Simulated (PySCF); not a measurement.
Compound: C₅H₂Cl₂OS.
SMILES with atom numbers: `[O:1]=[C:2]([Cl:3])[c:4]1[cH:5][cH:6][c:7]([Cl:8])[s:9]1`

Geometry (GFN2-xTB, Å), atoms numbered from 1 in this order:
```xyz
11
C5H2Cl2OS angstrom
O     -2.6901    0.6334    1.4147
C     -2.0871    0.4426    0.4064
Cl    -2.9378    0.5004   -1.1537
C     -0.6887    0.1547    0.2482
C      0.0519   -0.0736   -0.8890
C      1.4019   -0.3219   -0.6254
C      1.6838   -0.2813    0.7160
Cl     3.2073   -0.5317    1.4290
S      0.2962    0.0626    1.6825
H     -0.3726   -0.0606   -1.8757
H      2.1406   -0.5221   -1.3790
```

Probes without a nucleus sit at each ring's centroid and 1 Å off its mean plane on both sides; NICS is minus the shielding there, NICSzz its component along the normal. Level: GIAO PBE0/pcSseg-1 (PySCF, non-relativistic, gas phase) on the GFN2-xTB geometry, one conformer.

Ring bond lengths (Å), with Mayer bond orders in brackets: C4–C5 1.376 (1.45), C5–C6 1.398 (1.32), C6–C7 1.371 (1.42), C7–S9 1.726 (1.15), S9–C4 1.742 (1.10).

Problem. What do the NICS probes read (ppm)?

Solution. 
| ring | type | NICS(0) | NICS(1), two faces | NICS(1)zz, two faces | rms pucker (Å) | centre to ring atoms, mean (Å) |
| --- | --- | --- | --- | --- | --- | --- |
| C4–C5–C6–C7–S9 | 5-membered ring with S; formal bonds all aromatic | -11.6 | -10.1 / -10.1 | -21.2 / -21.2 | 0.00 | 1.29 |

Problem. What do they say, and how far can they be read as aromaticity?

Solution. 
- C4–C5–C6–C7–S9: mean NICS(1)zz -21.2 ppm, shielded, aromatic by this magnetic criterion (flat ring, no four-coordinate atom).

Problem. What does the geometric index give? HOMA takes Krygowski's 1993 parameters.

Solution. 
- C4–C5–C6–C7–S9: HOMA 0.85; the largest term is that of S9–C4, α(R − Ropt)² = 0.40. The geometric and the magnetic index point the same way.

Problem. What field does 11.7 T along the ring normal induce along that normal at the second NICS(1) probe listed for ring C4–C5–C6–C7–S9, 1 Å off the ring?

Solution. NICSzz × B0 = -21.2 ppm × 11.7 T = -248 μT, against the applied field.

Problem. Give the inner angles of the rings and the Hirshfeld charges of the ring atoms.

Solution. 
- C4–C5–C6–C7–S9: C4 111.5° (-0.056 e), C5 113.2° (-0.043 e), C6 112.2° (-0.072 e), C7 112.9° (-0.001 e), S9 90.2° (+0.147 e); sum 540.0° against 540° for a flat convex ring.

Problem. How shielded are the nuclei of the rings and their hydrogens (means over atoms taken as equivalent)?

Solution. 
```
atoms                  environment  σ isotropic (ppm)
   C4  substituted aromatic carbon               45.1
   C5           aromatic CH carbon               41.3
   C6           aromatic CH carbon               53.4
   C7         aromatic C–Cl carbon               23.4
   S9        thiophene-type sulfur              226.6
  H10            aromatic hydrogen              23.66
  H11            aromatic hydrogen              24.64
```

Timing: the PBE0/pcSseg-1 NMR shielding run behind this (11 atoms in its input) took 65 s of wall time on one thread (processor not recorded).
